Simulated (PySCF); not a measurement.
Compound: C7H6BFO2.
Numbering: `[CH3:1][c:2]1[cH:3][cH:4][cH:5][c:6]2[c:7]1[O:8][B:9]([F:10])[O:11]2` (hydrogens: H12, H13, H14 on C1; H15 on C3; H16 on C4; H17 on C5)

Method: PySCF, PBE0-D3(BJ)/def2-SVP geometry optimisation, gas phase; density fitting, grid level 1; the optimiser is geomeTRIC in internal coordinates, started from a GFN2-xTB structure.

Step 0: E = -14821.4032 eV
```
atom  x, y, z in Å  |  force x, y, z in eV/Å
C1     -1.4415   -1.8760    0.1897    0.265   0.412  -0.040
C2     -0.8004   -0.5261    0.1350    0.155  -0.518  -0.029
C3     -1.5176    0.6568    0.3006    0.030   0.115  -0.005
C4     -0.9192    1.9054    0.2250   -0.113  -0.028   0.007
C5      0.4390    2.0511   -0.0205    0.346  -0.184  -0.062
C6      1.1613    0.8874   -0.1798   -0.001  -0.282  -0.015
C7      0.5541   -0.3703   -0.1049    0.199   0.254  -0.028
O8      1.5111   -1.3359   -0.2991   -0.245  -0.119   0.050
B9      2.6747   -0.6379   -0.4859    0.397  -0.168  -0.077
F10     3.8380   -1.2140   -0.7042   -0.199   0.093   0.027
O11     2.4993    0.7205   -0.4215   -0.018   0.203   0.019
H12    -2.1783   -1.9203    0.9884   -0.279  -0.077   0.289
H13    -1.9497   -2.0834   -0.7520   -0.211  -0.166  -0.329
H14    -0.6866   -2.6413    0.3473    0.190  -0.377   0.067
H15    -2.5777    0.5908    0.4947   -0.483  -0.025   0.092
H16    -1.5245    2.7883    0.3608   -0.277   0.400   0.061
H17     0.9108    3.0168   -0.0834    0.243   0.467  -0.024
```

**Question.** Estimate the geometry and energy of step 1. (The exact step hangs on the optimiser's Hessian estimate; all steps are aligned on step 0, rigid shifts and turns removed.)

**Answer.** E = -14821.4375 eV, largest force 0.117 eV/Å
```
atom  x, y, z in Å  |  force x, y, z in eV/Å
C1     -1.4341   -1.8858    0.1896   -0.035  -0.076   0.001
C2     -0.8011   -0.5324    0.1359    0.036   0.095  -0.006
C3     -1.5223    0.6637    0.2989   -0.085  -0.051   0.015
C4     -0.9192    1.9186    0.2236   -0.020   0.085   0.008
C5      0.4528    2.0641   -0.0167    0.002   0.041  -0.005
C6      1.1653    0.8916   -0.1749    0.047   0.032  -0.011
C7      0.5540   -0.3609   -0.1018   -0.007  -0.100  -0.001
O8      1.5021   -1.3338   -0.2980    0.060   0.032  -0.006
B9      2.6761   -0.6413   -0.4898   -0.112   0.031   0.004
F10     3.8272   -1.2209   -0.7224    0.035  -0.017   0.005
O11     2.5031    0.7228   -0.4177    0.014  -0.044   0.005
H12    -2.1921   -1.9378    0.9858    0.019   0.003  -0.028
H13    -1.9392   -2.1203   -0.7627    0.012   0.002   0.024
H14    -0.6842   -2.6693    0.3669   -0.019   0.020   0.001
H15    -2.5972    0.5995    0.4927    0.034   0.009  -0.005
H16    -1.5333    2.8129    0.3576    0.021  -0.025  -0.001
H17     0.9351    3.0413   -0.0770   -0.001  -0.039   0.002
```

The energy changes by -0.0343 eV. The first-order estimate −F·Δx gives -0.0721 eV and the mean of the old and new forces, exact on a quadratic surface, -0.0342 eV. The step makes an angle of 58° with the force vector and moves no atom by more than 0.040 Å.

The cost below is that of the whole optimisation. Cost: about 2.7 min of CPU time on one thread; the machine was shared, so the figure is rough.
